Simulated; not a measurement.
Th I, configuration [Rn] 6d3 7s1 (not the ground configuration).

All-electron calculation, non-relativistic Kohn-Sham, PBE, spin-polarised, spherical densities, point nucleus; open shells are filled with parallel spins first (spin-orbit coupling, left out, can overturn this in heavy ions); relativity is left out, which matters for an element this heavy. Program: a radial shooting solver on a logarithmic mesh with Libxc functionals.

Energy parts (hartree):
part                       energy
total                 -24363.6598
kinetic                24358.6351
electron-nucleus      -57793.9913
Hartree                 9491.4471
exchange-correlation    -419.7506

Orbitals (lengths in bohr, moments of r in powers of bohr; <r^-3> diverges for s and p1/2; r(max) is where P^2 peaks; r(90%) holds 90 % of the orbital's charge):
| orbital | occ. | eigenvalue (hartree) | <r^-3> | <r^4> | r(max) | r(90%) |
|---|---|---|---|---|---|---|
| 1s up | 1 | -3526.511 | - | 3.582e-07 | 0.01116 | 0.0299 |
| 1s down | 1 | -3526.511 | - | 3.582e-07 | 0.01116 | 0.0299 |
| 2s up | 1 | -608.5516 | - | 0.00005630 | 0.06041 | 0.108 |
| 2s down | 1 | -608.5496 | - | 0.00005630 | 0.06041 | 0.108 |
| 2p up | 3 | -588.2600 | 26260 | 0.00003495 | 0.04676 | 0.0957 |
| 2p down | 3 | -588.2585 | 26260 | 0.00003495 | 0.04676 | 0.0957 |
| 3s up | 1 | -152.0570 | - | 0.001826 | 0.1635 | 0.256 |
| 3s down | 1 | -152.0561 | - | 0.001826 | 0.1635 | 0.256 |
| 3p up | 3 | -142.1901 | 5911 | 0.001588 | 0.1533 | 0.248 |
| 3p down | 3 | -142.1893 | 5911 | 0.001588 | 0.1533 | 0.248 |
| 3d up | 5 | -123.7618 | 1072 | 0.001020 | 0.1196 | 0.223 |
| 3d down | 5 | -123.7605 | 1072 | 0.001020 | 0.1196 | 0.223 |
| 4s up | 1 | -37.77858 | - | 0.03609 | 0.3579 | 0.536 |
| 4s down | 1 | -37.77727 | - | 0.03608 | 0.3579 | 0.536 |
| 4p up | 3 | -33.26927 | 1504 | 0.03737 | 0.3548 | 0.542 |
| 4p down | 3 | -33.26784 | 1504 | 0.03737 | 0.3548 | 0.542 |
| 4d up | 5 | -24.87839 | 249.1 | 0.03958 | 0.3428 | 0.552 |
| 4d down | 5 | -24.87664 | 249.1 | 0.03958 | 0.3428 | 0.552 |
| 4f up | 7 | -13.30212 | 62.79 | 0.04280 | 0.2929 | 0.563 |
| 4f down | 7 | -13.30026 | 62.80 | 0.04278 | 0.2929 | 0.563 |
| 5s up | 1 | -8.21401 | - | 0.6607 | 0.7433 | 1.11 |
| 5s down | 1 | -8.20925 | - | 0.6609 | 0.7434 | 1.11 |
| 5p up | 3 | -6.50475 | 347.1 | 0.8116 | 0.7683 | 1.17 |
| 5p down | 3 | -6.50031 | 346.9 | 0.8114 | 0.7684 | 1.17 |
| 5d up | 5 | -3.54148 | 47.23 | 1.388 | 0.8323 | 1.34 |
| 5d down | 5 | -3.53720 | 47.23 | 1.382 | 0.8324 | 1.34 |
| 6s up | 1 | -1.26379 | - | 16.56 | 1.598 | 2.48 |
| 6s down | 1 | -1.23059 | - | 15.86 | 1.588 | 2.45 |
| 6p up | 3 | -0.78850 | 56.61 | 27.97 | 1.754 | 2.83 |
| 6p down | 3 | -0.74516 | 59.10 | 26.56 | 1.738 | 2.79 |
| 6d up | 3 | -0.14161 | 3.901 | 200.7 | 2.349 | 4.60 |
| 7s up | 1 | -0.11858 | - | 994.7 | 4.062 | 6.93 |
| 6d down | 0 | -0.07962 | 4.107 | 200.3 | 2.306 | 4.57 |

The highest occupied level is 7s up at -3.227 eV. The density falls to 0.001 e/bohr^3 at r = 5.31 bohr. The spin density at the nucleus is 6.073 e/bohr^3 (1s 0.013, 2s -0.043, 3s -0.049, 4s 0.018, 5s 0.166, 6s -2.360, 7s 8.328). Virial ratio -V/T = 2.00021. Spin moment in Bohr magnetons: 4. The electron density at the nucleus is 5.258e+05 e/bohr^3.

Run time: the calculation behind this took 0.26 s on one thread (processor not recorded).
